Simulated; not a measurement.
## Nudged elastic band run: BrF₂H₅OW

input.yaml

```yaml
crystal:
  periodic: [false, false, false]
  atoms:
    - { symbol: W, position_ang: [0.163115, -0.430879, -0.016294] }
    - { symbol: F, position_ang: [0.136145, -0.247803, 1.887605] }
    - { symbol: O, position_ang: [1.983463, -0.325644, -0.602958] }
    - { symbol: H, position_ang: [2.513604, -1.010915, -0.129403] }
    - { symbol: H, position_ang: [0.266009, 0.804818, -1.148848] }
    - { symbol: H, position_ang: [-0.768142, 0.958599, 0.212141] }
    - { symbol: F, position_ang: [-0.385885, -2.218325, -0.333856] }
    - { symbol: H, position_ang: [-1.0971, -0.248773, -1.121884] }
    - { symbol: Br, position_ang: [1.601172, 2.822536, 2.157667] }
    - { symbol: H, position_ang: [0.831818, 1.676186, 2.566232] }
basis:
  gaussian: { orbitals: def2-SVP }
hamiltonian:
  xc: revpbe
  dispersion: d4
neb:
  order_check: false
  images: 7
  f_tol: 0.05
  max_iterations: 60
  final_atoms:
    - { symbol: W, position_ang: [0.16273669, -0.15054014, -0.07763991] }
    - { symbol: F, position_ang: [0.44042793, -0.39198131, 2.30961952] }
    - { symbol: O, position_ang: [2.00368076, -0.51864497, -0.17156452] }
    - { symbol: H, position_ang: [2.66999319, 0.11495756, 0.18985461] }
    - { symbol: H, position_ang: [-0.25012952, 1.05373312, -1.17692045] }
    - { symbol: H, position_ang: [-0.84448182, 1.05729687, 0.5280104] }
    - { symbol: F, position_ang: [-1.17438338, -1.40282183, 0.2748702] }
    - { symbol: H, position_ang: [-0.0181982, -0.53780657, -1.7130165] }
    - { symbol: Br, position_ang: [1.42438535, 2.04359633, 0.98161381] }
    - { symbol: H, position_ang: [0.830168, 0.51201096, 2.32557484] }
  initial_path:
    images:
      - { positions_ang: [[0.163115, -0.430879, -0.016294], [0.136145, -0.247803, 1.887605], [1.983463, -0.325644, -0.602958], [2.513604, -1.010915, -0.129403], [0.266009, 0.804818, -1.148848], [-0.768142, 0.958599, 0.212141], [-0.385885, -2.218325, -0.333856], [-1.0971, -0.248773, -1.121884], [1.601172, 2.822536, 2.157667], [0.831818, 1.676186, 2.566232]] }
      - { positions_ang: [[0.11894337, -0.32324633, -0.00681393], [0.11626829, -0.17132772, 1.97063595], [1.968896, -0.25244338, -0.46207749], [2.44678256, -1.00579661, -0.10803921], [0.2029502, 1.03331431, -0.86787563], [-1.00922598, 0.72606427, 0.17804673], [-0.30015966, -2.12610269, -0.23245899], [-0.83994068, -0.19809045, -1.26563555], [1.68374105, 2.6058857, 1.8215665], [0.85594386, 1.4915429, 2.44305363]] }
      - { positions_ang: [[0.07477174, -0.21561366, 0.00266614], [0.09639157, -0.09485244, 2.05366689], [1.95432899, -0.17924276, -0.32119697], [2.37996112, -1.00067822, -0.08667543], [0.13989139, 1.26181062, -0.58690327], [-1.25030996, 0.49352954, 0.14395247], [-0.21443431, -2.03388038, -0.13106198], [-0.58278136, -0.14740791, -1.40938711], [1.7663101, 2.3892354, 1.48546599], [0.88006971, 1.30689979, 2.31987526]] }
      - { positions_ang: [[0.03060011, -0.10798099, 0.01214621], [0.07651486, -0.01837715, 2.13669784], [1.93976199, -0.10604214, -0.18031646], [2.31313968, -0.99555983, -0.06531164], [0.07683259, 1.49030693, -0.3059309], [-1.49139394, 0.26099482, 0.1098582], [-0.12870897, -1.94165806, -0.02966496], [-0.32562204, -0.09672536, -1.55313866], [1.84887916, 2.1725851, 1.14936549], [0.90419557, 1.12225669, 2.19669689]] }
      - { positions_ang: [[-0.01357152, -0.00034832, 0.02162628], [0.05663814, 0.05809813, 2.21972879], [1.92519499, -0.03284152, -0.03943595], [2.24631824, -0.99044144, -0.04394786], [0.01377378, 1.71880324, -0.02495853], [-1.73247792, 0.02846009, 0.07576393], [-0.04298363, -1.84943575, 0.07173205], [-0.06846272, -0.04604281, -1.69689022], [1.93144821, 1.9559348, 0.81326499], [0.92832142, 0.93761359, 2.07351852]] }
      - { positions_ang: [[0.03050553, -0.03789627, -0.00319026], [0.15258559, -0.05442173, 2.24220147], [1.94481643, -0.15429238, -0.07246809], [2.35223698, -0.71409169, 0.01450276], [-0.05220204, 1.55253571, -0.31294901], [-1.51047889, 0.28566928, 0.18882555], [-0.32583357, -1.73778227, 0.12251658], [-0.05589659, -0.16898375, -1.70092179], [1.80468249, 1.97785018, 0.85535219], [0.90378307, 0.83121293, 2.1365326]] }
      - { positions_ang: [[0.07458258, -0.07544423, -0.02800681], [0.24853304, -0.16694159, 2.26467416], [1.96443788, -0.27574325, -0.10550023], [2.45815572, -0.43774194, 0.07295337], [-0.11817787, 1.38626818, -0.60093949], [-1.28847987, 0.54287848, 0.30188717], [-0.60868351, -1.62612879, 0.17330112], [-0.04333046, -0.29192469, -1.70495336], [1.67791678, 1.99976557, 0.8974394], [0.87924471, 0.72481227, 2.19954668]] }
      - { positions_ang: [[0.11865964, -0.11299219, -0.05282336], [0.34448049, -0.27946145, 2.28714684], [1.98405932, -0.39719411, -0.13853238], [2.56407445, -0.16139219, 0.13140399], [-0.18415369, 1.22000065, -0.88892997], [-1.06648085, 0.80008767, 0.41494878], [-0.89153345, -1.51447531, 0.22408566], [-0.03076433, -0.41486563, -1.70898493], [1.55115107, 2.02168095, 0.93952661], [0.85470636, 0.61841162, 2.26256076]] }
      - { positions_ang: [[0.16273669, -0.15054014, -0.07763991], [0.44042793, -0.39198131, 2.30961952], [2.00368076, -0.51864497, -0.17156452], [2.66999319, 0.11495756, 0.18985461], [-0.25012952, 1.05373312, -1.17692045], [-0.84448182, 1.05729687, 0.5280104], [-1.17438338, -1.40282183, 0.2748702], [-0.0181982, -0.53780657, -1.7130165], [1.42438535, 2.04359633, 0.98161381], [0.830168, 0.51201096, 2.32557484]] }
```

Launched with:

```bash
$ dft run input.yaml --threads 4 --pin off --max-ram 5120MiB --backend cpu --events-out ev --progress --plain --runs-dir out
```

Output, in part (warnings, iteration lines):

```
NEB end point (image 0): max|allowed force component| = 1.878e-2 eV/Å (the criterion of neb.relax_end_points is 1.000e-2)
NEB end point (image 8): max|allowed force component| = 2.221e-2 eV/Å (the criterion of neb.relax_end_points is 1.000e-2)
NEB iter   1: max|band force component| = 1.094e2 eV/Å  barrier→ = 17.9951 eV  barrier← = 18.2971 eV  Δτ_max = 0.2000 Å  (575 SCF iters)
NEB iter   2: max|band force component| = 2.393e1 eV/Å  barrier→ = 3.8711 eV  barrier← = 4.1731 eV  Δτ_max = 0.2000 Å  (314 SCF iters)
NEB iter   3: max|band force component| = 1.450e1 eV/Å  barrier→ = 2.2942 eV  barrier← = 2.5962 eV  Δτ_max = 0.1969 Å  (291 SCF iters)
NEB iter   4: max|band force component| = 1.967e0 eV/Å  barrier→ = 1.5489 eV  barrier← = 1.8509 eV  Δτ_max = 0.2000 Å  (290 SCF iters)
NEB iter   5: max|band force component| = 4.873e0 eV/Å  barrier→ = 2.0213 eV  barrier← = 2.3233 eV  Δτ_max = 0.1020 Å  (284 SCF iters)
NEB iter   6: max|band force component| = 2.110e0 eV/Å  barrier→ = 1.0639 eV  barrier← = 1.3659 eV  Δτ_max = 0.2000 Å  (273 SCF iters)
NEB iter   7: max|band force component| = 1.024e0 eV/Å  barrier→ = 0.8672 eV  barrier← = 1.1692 eV  Δτ_max = 0.1997 Å  (266 SCF iters)
NEB iter   8: max|band force component| = 1.483e0 eV/Å  barrier→ = 0.7454 eV  barrier← = 1.0473 eV  Δτ_max = 0.1006 Å  (263 SCF iters)
NEB iter   9: max|band force component| = 9.945e-1 eV/Å  barrier→ = 0.6322 eV  barrier← = 0.9342 eV  Δτ_max = 0.1011 Å  (267 SCF iters)
NEB iter  10: max|band force component| = 6.653e-1 eV/Å  barrier→ = 0.5538 eV  barrier← = 0.8558 eV  Δτ_max = 0.0998 Å  (244 SCF iters)
NEB iter  11: max|band force component| = 5.573e-1 eV/Å  barrier→ = 0.5368 eV  barrier← = 0.8388 eV  CI = image 6  Δτ_max = 0.1010 Å  (249 SCF iters)
NEB iter  12: max|band force component| = 5.902e-1 eV/Å  barrier→ = 0.5951 eV  barrier← = 0.8970 eV  CI = image 6  Δτ_max = 0.1001 Å  (260 SCF iters)
NEB iter  13: max|band force component| = 4.619e-1 eV/Å  barrier→ = 0.6451 eV  barrier← = 0.9470 eV  CI = image 6  Δτ_max = 0.0995 Å  (242 SCF iters)
NEB iter  14: max|band force component| = 5.431e-1 eV/Å  barrier→ = 0.6774 eV  barrier← = 0.9793 eV  CI = image 6  Δτ_max = 0.0500 Å  (248 SCF iters)
NEB iter  15: max|band force component| = 6.384e-1 eV/Å  barrier→ = 0.6804 eV  barrier← = 0.9824 eV  CI = image 6  Δτ_max = 0.0501 Å  (234 SCF iters)
NEB iter  16: max|band force component| = 6.780e-1 eV/Å  barrier→ = 0.6782 eV  barrier← = 0.9802 eV  CI = image 6  Δτ_max = 0.1008 Å  (233 SCF iters)
NEB iter  17: max|band force component| = 5.646e-1 eV/Å  barrier→ = 0.6764 eV  barrier← = 0.9783 eV  CI = image 6  Δτ_max = 0.1010 Å  (244 SCF iters)
NEB iter  18: max|band force component| = 3.991e-1 eV/Å  barrier→ = 0.6728 eV  barrier← = 0.9747 eV  CI = image 6  Δτ_max = 0.1010 Å  (243 SCF iters)
NEB iter  19: max|band force component| = 4.141e-1 eV/Å  barrier→ = 0.6703 eV  barrier← = 0.9723 eV  CI = image 6  Δτ_max = 0.0503 Å  (251 SCF iters)
NEB iter  20: max|band force component| = 4.502e-1 eV/Å  barrier→ = 0.6681 eV  barrier← = 0.9700 eV  CI = image 6  Δτ_max = 0.0250 Å  (236 SCF iters)
NEB iter  21: max|band force component| = 3.441e-1 eV/Å  barrier→ = 0.6659 eV  barrier← = 0.9678 eV  CI = image 6  Δτ_max = 0.0252 Å  (236 SCF iters)
NEB iter  22: max|band force component| = 2.927e-1 eV/Å  barrier→ = 0.6640 eV  barrier← = 0.9660 eV  CI = image 6  Δτ_max = 0.0250 Å  (233 SCF iters)
NEB iter  23: max|band force component| = 2.537e-1 eV/Å  barrier→ = 0.6618 eV  barrier← = 0.9638 eV  CI = image 6  Δτ_max = 0.0250 Å  (235 SCF iters)
NEB iter  24: max|band force component| = 1.992e-1 eV/Å  barrier→ = 0.6593 eV  barrier← = 0.9613 eV  CI = image 6  Δτ_max = 0.0250 Å  (234 SCF iters)
NEB iter  25: max|band force component| = 1.970e-1 eV/Å  barrier→ = 0.6568 eV  barrier← = 0.9587 eV  CI = image 6  Δτ_max = 0.0250 Å  (234 SCF iters)
NEB iter  26: max|band force component| = 1.923e-1 eV/Å  barrier→ = 0.6540 eV  barrier← = 0.9560 eV  CI = image 6  Δτ_max = 0.0250 Å  (233 SCF iters)
NEB iter  27: max|band force component| = 1.803e-1 eV/Å  barrier→ = 0.6511 eV  barrier← = 0.9530 eV  CI = image 6  Δτ_max = 0.0250 Å  (237 SCF iters)
NEB iter  28: max|band force component| = 1.879e-1 eV/Å  barrier→ = 0.6479 eV  barrier← = 0.9498 eV  CI = image 6  Δτ_max = 0.0250 Å  (232 SCF iters)
NEB iter  29: max|band force component| = 1.877e-1 eV/Å  barrier→ = 0.6443 eV  barrier← = 0.9463 eV  CI = image 6  Δτ_max = 0.0500 Å  (235 SCF iters)
NEB iter  30: max|band force component| = 2.271e-1 eV/Å  barrier→ = 0.6377 eV  barrier← = 0.9397 eV  CI = image 6  Δτ_max = 0.0500 Å  (234 SCF iters)
NEB iter  31: max|band force component| = 2.057e-1 eV/Å  barrier→ = 0.6283 eV  barrier← = 0.9303 eV  CI = image 6  Δτ_max = 0.0500 Å  (231 SCF iters)
NEB iter  32: max|band force component| = 1.956e-1 eV/Å  barrier→ = 0.6170 eV  barrier← = 0.9190 eV  CI = image 6  Δτ_max = 0.0500 Å  (232 SCF iters)
NEB iter  33: max|band force component| = 1.757e-1 eV/Å  barrier→ = 0.6038 eV  barrier← = 0.9058 eV  CI = image 6  Δτ_max = 0.0500 Å  (231 SCF iters)
NEB iter  34: max|band force component| = 1.897e-1 eV/Å  barrier→ = 0.5881 eV  barrier← = 0.8901 eV  CI = image 6  Δτ_max = 0.0507 Å  (233 SCF iters)
NEB iter  35: max|band force component| = 2.222e-1 eV/Å  barrier→ = 0.5700 eV  barrier← = 0.8719 eV  CI = image 6  Δτ_max = 0.0505 Å  (235 SCF iters)
NEB iter  36: max|band force component| = 2.634e-1 eV/Å  barrier→ = 0.5495 eV  barrier← = 0.8514 eV  CI = image 6  Δτ_max = 0.0501 Å  (235 SCF iters)
NEB iter  37: max|band force component| = 3.032e-1 eV/Å  barrier→ = 0.5269 eV  barrier← = 0.8289 eV  CI = image 6  Δτ_max = 0.0501 Å  (229 SCF iters)
NEB iter  38: max|band force component| = 3.394e-1 eV/Å  barrier→ = 0.5026 eV  barrier← = 0.8046 eV  CI = image 6  Δτ_max = 0.0500 Å  (231 SCF iters)
NEB iter  39: max|band force component| = 3.689e-1 eV/Å  barrier→ = 0.4769 eV  barrier← = 0.7789 eV  CI = image 6  Δτ_max = 0.1001 Å  (232 SCF iters)
NEB iter  40: max|band force component| = 4.248e-1 eV/Å  barrier→ = 0.4225 eV  barrier← = 0.7244 eV  CI = image 6  Δτ_max = 0.1995 Å  (240 SCF iters)
NEB iter  41: max|band force component| = 4.941e-1 eV/Å  barrier→ = 0.2991 eV  barrier← = 0.6011 eV  CI = image 6  Δτ_max = 0.1993 Å  (245 SCF iters)
NEB iter  42: max|band force component| = 5.733e-1 eV/Å  barrier→ = 0.1779 eV  barrier← = 0.4799 eV  CI = image 6  Δτ_max = 0.1991 Å  (247 SCF iters)
NEB iter  43: max|band force component| = 6.628e-1 eV/Å  barrier→ = 0.1381 eV  barrier← = 0.4400 eV  CI = image 6  Δτ_max = 0.1456 Å  (244 SCF iters)
NEB iter  44: max|band force component| = 5.935e-1 eV/Å  barrier→ = 0.0800 eV  barrier← = 0.3819 eV  CI = image 6  Δτ_max = 0.0769 Å  (246 SCF iters)
NEB iter  45: max|band force component| = 4.429e-1 eV/Å  barrier→ = 0.0446 eV  barrier← = 0.3466 eV  CI = image 6  Δτ_max = 0.0644 Å  (230 SCF iters)
NEB iter  46: max|band force component| = 1.924e-1 eV/Å  barrier→ = 0.0254 eV  barrier← = 0.3274 eV  CI = image 6  Δτ_max = 0.0485 Å  (226 SCF iters)
NEB iter  47: max|band force component| = 1.760e0 eV/Å  barrier→ = 0.0241 eV  barrier← = 0.3261 eV  CI = image 1  Δτ_max = 0.2000 Å  (249 SCF iters)
NEB iter  48: max|band force component| = 1.012e0 eV/Å  barrier→ = 0.0902 eV  barrier← = 0.3922 eV  CI = image 1  Δτ_max = 0.2000 Å  (268 SCF iters)
NEB iter  49: max|band force component| = 1.174e0 eV/Å  barrier→ = 0.1966 eV  barrier← = 0.4985 eV  CI = image 1  Δτ_max = 0.2000 Å  (268 SCF iters)
NEB iter  50: max|band force component| = 1.320e0 eV/Å  barrier→ = 0.2210 eV  barrier← = 0.5229 eV  CI = image 1  Δτ_max = 0.2000 Å  (275 SCF iters)
NEB iter  51: max|band force component| = 5.723e-1 eV/Å  barrier→ = 0.2148 eV  barrier← = 0.5167 eV  CI = image 1  Δτ_max = 0.1993 Å  (263 SCF iters)
NEB iter  52: max|band force component| = 5.332e-1 eV/Å  barrier→ = 0.2039 eV  barrier← = 0.5058 eV  CI = image 1  Δτ_max = 0.1968 Å  (267 SCF iters)
NEB iter  53: max|band force component| = 9.954e-1 eV/Å  barrier→ = 0.1950 eV  barrier← = 0.4969 eV  CI = image 1  Δτ_max = 0.1004 Å  (247 SCF iters)
NEB iter  54: max|band force component| = 4.145e-1 eV/Å  barrier→ = 0.1891 eV  barrier← = 0.4911 eV  CI = image 1  Δτ_max = 0.1633 Å  (249 SCF iters)
NEB iter  55: max|band force component| = 3.293e-1 eV/Å  barrier→ = 0.1856 eV  barrier← = 0.4875 eV  CI = image 1  Δτ_max = 0.0613 Å  (243 SCF iters)
NEB iter  56: max|band force component| = 1.747e-1 eV/Å  barrier→ = 0.1852 eV  barrier← = 0.4871 eV  CI = image 1  Δτ_max = 0.0777 Å  (236 SCF iters)
NEB iter  57: max|band force component| = 1.478e-1 eV/Å  barrier→ = 0.1853 eV  barrier← = 0.4872 eV  CI = image 1  Δτ_max = 0.0626 Å  (237 SCF iters)
NEB iter  58: max|band force component| = 8.928e-2 eV/Å  barrier→ = 0.1854 eV  barrier← = 0.4873 eV  CI = image 1  Δτ_max = 0.1164 Å  (239 SCF iters)
NEB iter  59: max|band force component| = 3.278e-1 eV/Å  barrier→ = 0.1854 eV  barrier← = 0.4873 eV  CI = image 1  Δτ_max = 0.0474 Å  (248 SCF iters)
NEB iter  60: max|band force component| = 1.175e-1 eV/Å  barrier→ = 0.1854 eV  barrier← = 0.4873 eV  CI = image 1  Δτ_max = 0.0244 Å  (240 SCF iters)
Error: NEB band did not converge after 60 iterations: max|band force component| = 1.17e-1 eV/Å (threshold 5.0e-2); raise `neb.max_iterations` in a new run, which can start from the last band evaluated (`neb.initial_path`, with `crystal.atoms` and `neb.final_atoms` set to its first and last images), …
```

The run ended unconverged. The band didn't meet its force threshold, so its energies are provisional: the largest band force was still 0.12 eV/Å, and over the last iterations the top stayed at 0.19 eV. Neighbouring images lie up to 1.7 Å apart, so the band is torn or far too coarse. Inner images lie below an end point, which means an intermediate or an end that isn't the lowest structure nearby. The orbitals stay closed-shell, which can raise the energy where a bond breaks towards radicals; this wasn't checked here.

Final band (atoms are numbered from 1 in the order of the input):

```json
{"image": "0", "path coordinate (Å)": "0.00", "energy (kJ/mol)": "0.0", "Br9–H10 (Å)": "1.44", "W1–Br9 (Å)": "4.17", "F2–H10 (Å)": "2.16"}
{"image": "1", "path coordinate (Å)": "1.68", "energy (kJ/mol)": "17.9", "Br9–H10 (Å)": "1.65", "W1–Br9 (Å)": "2.77", "F2–H10 (Å)": "1.25"}
{"image": "2", "path coordinate (Å)": "3.16", "energy (kJ/mol)": "-14.9", "Br9–H10 (Å)": "2.19", "W1–Br9 (Å)": "2.55", "F2–H10 (Å)": "0.97"}
{"image": "3", "path coordinate (Å)": "4.64", "energy (kJ/mol)": "-35.1", "Br9–H10 (Å)": "2.27", "W1–Br9 (Å)": "2.53", "F2–H10 (Å)": "0.96"}
{"image": "4", "path coordinate (Å)": "6.12", "energy (kJ/mol)": "-21.3", "Br9–H10 (Å)": "2.18", "W1–Br9 (Å)": "2.58", "F2–H10 (Å)": "0.97"}
{"image": "5", "path coordinate (Å)": "7.60", "energy (kJ/mol)": "-27.8", "Br9–H10 (Å)": "2.10", "W1–Br9 (Å)": "2.57", "F2–H10 (Å)": "0.98"}
{"image": "6", "path coordinate (Å)": "9.08", "energy (kJ/mol)": "-50.3", "Br9–H10 (Å)": "2.23", "W1–Br9 (Å)": "2.52", "F2–H10 (Å)": "0.97"}
{"image": "7", "path coordinate (Å)": "10.56", "energy (kJ/mol)": "-4.2", "Br9–H10 (Å)": "2.07", "W1–Br9 (Å)": "2.61", "F2–H10 (Å)": "0.99"}
{"image": "8", "path coordinate (Å)": "12.04", "energy (kJ/mol)": "-29.1", "Br9–H10 (Å)": "2.12", "W1–Br9 (Å)": "2.74", "F2–H10 (Å)": "0.98"}
```

Run time: 12 min on 4 threads of Arm Neoverse V2 (shared host), peak memory 0.23 GiB.
